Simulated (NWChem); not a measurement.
```tsv
	SMILES	formula	geometry optimised at
A	[Ti]([F])(=[O])[NH2]	TiNH2OF	PBE-D3(BJ)/def2-SVP
B	C=[CH][InH][CH3]	C3H7In	PBE0/def2-SVP
C	N([SiH2]C)C	C2H9NSi	B3LYP/6-31G* (spherical d)
D	[S]=[Hf]([NH2])[F]	HfNH2SF	PBE0/def2-SVP
```

Q: Rank by dipole moment, lowest first, as NWChem gives it at PBE/def2-SVP; def2 core potentials past Kr. Flexible species stand in one conformer each, which need not be the lowest.

A: B (0.64 D), C (0.95 D), A (3.48 D), D (5.48 D)
